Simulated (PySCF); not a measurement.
PySCF 2.14 output of a UHF calculation on a single atom or ion in aug-cc-pwCVTZ-PP with ECP60MDF, with scalar relativity through the core potential:

```
SCF conv_tol = 1e-09
number electrons alpha = 14  beta = 12
cycle= 1 E= -286.569980610643  delta_E= -0.000228  |g|= 0.00381  |ddm|= 0.0203
cycle= 2 E= -286.569988135516  delta_E= -7.52e-06  |g|= 0.000754  |ddm|= 0.00869
cycle= 3 E= -286.569988704242  delta_E= -5.69e-07  |g|= 0.00023  |ddm|= 0.00355
cycle= 4 E= -286.569988760311  delta_E= -5.61e-08  |g|= 6.37e-05  |ddm|= 0.00128
cycle= 5 E= -286.569988764911  delta_E= -4.6e-09  |g|= 8.71e-06  |ddm|= 0.000266
cycle= 6 E= -286.569988764972  delta_E= -6.12e-11  |g|= 2.66e-06  |ddm|= 3.87e-05
converged SCF energy = -286.569988764972  <S^2> = 2.014745  2S+1 = 3.009814
```

The run itself started from symmetry-adapted Hartree-Fock orbitals and held the occupation by maximum overlap, so the iterations belong to that start.

**Question.** Which element, charge and spin multiplicity is this?

**Answer.** Rn (radon, neutral), multiplicity 3; the state was [Xe] 4f14 5d10 6s1 6p6 7p1, high-spin 3P determinant (an excited configuration).

Energies and moments cover only the electrons outside the core potential. Spin-orbit coupling, absent here, splits the open shell strongly. The outer electron is Rydberg-like, and this basis confines it to a smaller radius and binds it less than a complete one would.
